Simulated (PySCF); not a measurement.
This PySCF input asks for the NMR shieldings of `CC[C@@H]1C=C[C@@H](OC)[GeH2]1`, C$_{7}$H$_{14}$GeO; the geometry comes from PBE0-D3(BJ)/def2-SVP.

```python
import basis_set_exchange as bse
import numpy as np
from pyscf import gto, dft
from pyscf.prop import nmr

atoms = """
C    -3.466807   -0.463990   -0.146716
C    -2.426400    0.642225   -0.094118
C    -1.084905    0.186369    0.479541
C    -0.073880    1.295575    0.601949
C     1.185195    1.158145    0.159607
C     1.631153   -0.144050   -0.462361
O     2.510334   -0.892635    0.350078
C     3.804392   -0.378239    0.428357
Ge   -0.084137   -1.124197   -0.613146
H    -4.433156   -0.094007   -0.521021
H    -3.637487   -0.897954    0.851704
H    -3.148013   -1.284032   -0.811126
H    -2.268479    1.055472   -1.105909
H    -2.812516    1.481101    0.513983
H    -1.263327   -0.242851    1.483829
H    -0.395257    2.238616    1.064217
H     1.898260    1.983949    0.264914
H     2.103594    0.041567   -1.449049
H     4.411325   -1.086833    1.009987
H     4.262474   -0.265702   -0.575224
H     3.846075    0.605755    0.933408
H    -0.616898   -1.142483   -2.061249
H    -0.017042   -2.553426   -0.055202
"""
names = dict.fromkeys(["C", "O", "Ge", "H"], "pcSseg-1")
basis = {el: gto.basis.parse(bse.get_basis(n, elements=[el], fmt="nwchem")) for el, n in names.items()}
mol = gto.M(atom=atoms, basis=basis, charge=0, verbose=0)
mf = dft.RKS(mol, xc="PBE0")
mf.grids.level = 2
mf.grids.alignment = dft.numint.BLKSIZE   # the property module wants whole blocks of grid points
mf.conv_tol = 1e-9
mf.kernel()

calc = nmr.RKS(mf)   # GIAO
C = mf.mo_coeff
Co = C[:, mf.mo_occ > 0]
resp = mf.gen_response(singlet=True, hermi=2)
def vind(x):   # induced exchange potential for any number of trial vectors
    d = np.einsum("pi,xij,qj->xpq", C, 2 * x.reshape(-1, C.shape[1], Co.shape[1]), Co, optimize=True)
    return np.einsum("xpq,pi,qj->xij", resp(d - d.transpose(0, 2, 1)), C, Co, optimize=True).ravel()
mo1, _ = nmr.rhf.solve_mo1(calc, with_cphf=vind)
sigma = calc.kernel(mo1)
for i, s in enumerate(sigma):   # ppm
    w = np.linalg.eigvalsh((s + s.T) / 2)
    print("%2d %-2s iso %8.1f  s11 %8.1f  s22 %8.1f  s33 %8.1f" % (i, mol.atom_pure_symbol(i), w.mean(), *w))
```

Q: What are the results?

A: 
```
 0 C  iso    166.7  s11    155.0  s22    159.9  s33    185.3
 1 C  iso    154.8  s11    144.9  s22    150.0  s33    169.4
 2 C  iso    148.7  s11    130.6  s22    145.8  s33    169.6
 3 C  iso     31.4  s11    -74.7  s22     43.8  s33    125.1
 4 C  iso     46.7  s11    -67.2  s22     59.6  s33    147.6
 5 C  iso    107.2  s11     77.6  s22     93.7  s33    150.3
 6 O  iso    298.4  s11    267.0  s22    293.9  s33    334.3
 7 C  iso    125.9  s11     88.8  s22    107.1  s33    182.0
 8 Ge iso   1438.0  s11   1344.0  s22   1422.6  s33   1547.3
 9 H  iso     30.0  s11     25.3  s22     26.8  s33     38.0
10 H  iso     30.4  s11     26.5  s22     28.1  s33     36.5
11 H  iso     30.4  s11     25.2  s22     31.4  s33     34.8
12 H  iso     30.3  s11     26.3  s22     29.5  s33     35.1
13 H  iso     29.5  s11     24.0  s22     28.5  s33     35.9
14 H  iso     29.1  s11     25.3  s22     27.8  s33     34.3
15 H  iso     25.1  s11     22.7  s22     25.3  s33     27.3
16 H  iso     24.7  s11     22.0  s22     24.7  s33     27.6
17 H  iso     27.3  s11     24.5  s22     27.3  s33     30.2
18 H  iso     27.8  s11     23.5  s22     25.0  s33     34.7
19 H  iso     28.4  s11     24.5  s22     26.1  s33     34.6
20 H  iso     27.8  s11     23.1  s22     26.1  s33     34.2
21 H  iso     27.3  s11     20.7  s22     23.5  s33     37.7
22 H  iso     26.9  s11     20.4  s22     22.5  s33     37.8
```

These numbers come from an equivalent density-fitted implementation of the same equations, which agrees with the script to about 0.01 ppm for H and up to a few tenths of a ppm for heavy atoms, so last digits may differ.

Q: Turn these shieldings into chemical shifts. δ = σ(ref) − σ, references computed at the same level: ¹³C (184.41 ppm), ¹H (31.27 ppm) against TMS; H2O for ¹⁷O (334.56 ppm); ⁷³Ge (1330.28 ppm) against GeMe4.

A: Averaging equivalent atoms: C 3: 153.0; C 4: 137.7; C 5: 77.2; C 7: 58.5; C 2: 35.7; C 1: 29.6; C 0: 17.7; O 6: 36.2; Ge 8: -108; H 16: 6.52; H 15: 6.17; H 22: 4.36; H 21: 3.98; H 17: 3.92; H 18/19/20: 3.26; H 14: 2.13; H 13: 1.77; H 9/10/11: 0.99; H 12: 0.96 ppm. Experimental scales use liquid or dissolved standards, which lie at an offset from isolated H2O (liquid H2O: subtract about 36 ppm).

Relativistic effects, spin–orbit coupling among them, are left out; they matter for Ge and for the light atoms bonded to it.

Size and cost of the density-fitted run: 247 basis functions, 110 s wall time on 1 thread of an Arm Neoverse N1, shared host; peak memory 1.3 GiB.
